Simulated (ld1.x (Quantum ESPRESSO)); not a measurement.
No (Z = 102): ultrasoft pseudisation with PBE, scalar-relativistic reference atom.

| Quantity | Value |
| --- | --- |
| Element | nobelium |
| Generator | ld1.x (Quantum ESPRESSO) 7.5 |
| Type | ultrasoft |
| Functional | PBE |
| Relativity | scalar-relativistic |
| Frozen core | [Xe] 4f14 5d10 |
| Valence charge | 24 |
| Reference configuration | 5f14 6s2 6p6 6d0 7s1.5 7p0.5 |
| Partial waves | 6s (bound): rcut 1.68, rcutus 2.26 bohr; 7s (bound): rcut 1.68, rcutus 2.26 bohr; 6p (bound): rcut 2.20, rcutus 2.30 bohr; 7p (bound): rcut 2.20, rcutus 2.30 bohr; 6d (bound, empty): rcut 2.62, rcutus 2.98 bohr; 6d channel at 2.85 Ry: rcut 2.62, rcutus 2.98 bohr; 5f (bound): rcut 1.52, rcutus 1.62 bohr; 5f channel at 2 Ry: rcut 1.52, rcutus 1.62 bohr |
| Local potential | all-electron potential smoothed inside 2.46 bohr (lloc = -1) |
| Core correction | a·sin(br)/r model core, default radius (core density twice the valence density) |
| Augmentation charge | PSQ, inside the norm-conserving radii |

All-electron outer shells of the reference configuration (PBE, scalar-relativistic, ld1.x):

| shell | level (eV) | outermost node (bohr) | outermost maximum (bohr) |
| --- | --- | --- | --- |
| 5p | -303.41 | 0.35 | 0.59 |
| 5d | -147.58 | 0.36 | 0.65 |
| 6s | -65.11 | 0.64 | 1.09 |
| 6p | -26.70 | 0.73 | 1.35 |
| 5f | -6.86 | 0.36 | 0.79 |
| 7s | -4.80 | 1.45 | 3.04 |
| 7p | -1.25 | 1.94 | 4.89 |
| 6d | -0.92 | 0.88 | 2.37 |

What the tests gave:

| Quantity | Value |
| --- | --- |
| Largest excitation error | -153 meV (all-electron minus pseudo) for 5f14 6s1 6p6 6d0 7s2 7p0, out of 7 test configurations |
| Lowest eigenvalue of the overlap operator | -0.29 (s channel); it is negative, so in a basis up to 400 Ry S is not positive definite and the file is unfit for use |
| Density cutoff estimated by the generator | 261 Ry |

The ghost test of this file was not conclusive. Its overlap operator is not positive definite in a basis up to 400 Ry (lowest eigenvalue s -0.29), so the file is unfit for use: the generalised eigenproblem breaks down once the basis is large enough, and its test numbers describe a broken file.

Generation and tests took about 2.8 s on one core of a shared server CPU.
